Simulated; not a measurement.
One start relaxed at several levels (unnamed code in def2-TZVP; the program runs unrestricted): CoO, multiplicity 6.

```xyz
2

Co     0.0492    -0.0472    -0.7782
O     -0.0492     0.0472     0.7782
```
Charge 0, spin multiplicity 6.

Bonds are judged by distance (1.2 times the sum of covalent radii, 1.32 for bridging hydrogen, 1.5 where pieces are held stiffly; atoms across a flat four-ring of two O, N, S or halogen bridges, and doubly bridged s-block atoms, are not joined).

The multiplicity alone is fixed; the levels may sit in different spatial states. CCSD(T) was run as well and is left out as doubtful (T1 = 0.069).

```json
[
 {"level": "PBE", "first stationary point": "minimum", "lowering from it (kcal/mol)": "0.0", "final structure": "same bonds", "point group": "C∞v", "Co–O bonds (Å)": "1.667", "lowest mode (cm⁻¹)": "798", "rough cost (core-s, shared machine)": "20"},
 {"level": "r2SCAN", "first stationary point": "minimum", "lowering from it (kcal/mol)": "0.0", "final structure": "same bonds", "point group": "C∞v", "Co–O bonds (Å)": "1.650", "lowest mode (cm⁻¹)": "832", "rough cost (core-s, shared machine)": "30"},
 {"level": "B3LYP (VWN5)", "first stationary point": "minimum", "lowering from it (kcal/mol)": "0.0", "final structure": "same bonds", "point group": "C∞v", "Co–O bonds (Å)": "1.661", "lowest mode (cm⁻¹)": "793", "rough cost (core-s, shared machine)": "30"},
 {"level": "PBE0", "first stationary point": "minimum", "lowering from it (kcal/mol)": "0.0", "final structure": "same bonds", "point group": "C∞v", "Co–O bonds (Å)": "?", "lowest mode (cm⁻¹)": "?", "rough cost (core-s, shared machine)": "30"}
]
```

Q: Estimate the withheld PBE0 entries.

A: 
- PBE0, Co–O bonds (Å): 1.642
- PBE0, lowest mode (cm⁻¹): 827

PBE: At this level the state lies 22.0 kcal/mol above the end found at multiplicity 4.
PBE, r2SCAN: At the end point <S²> = 8.76.
r2SCAN: At this level the state lies 13.7 kcal/mol above the end found at multiplicity 4.
B3LYP (VWN5): At this level the state lies 19.7 kcal/mol above the end found at multiplicity 4.
B3LYP (VWN5), PBE0: At the end point <S²> = 8.77.
PBE0: At this level the state lies 15.2 kcal/mol above the end found at multiplicity 4.
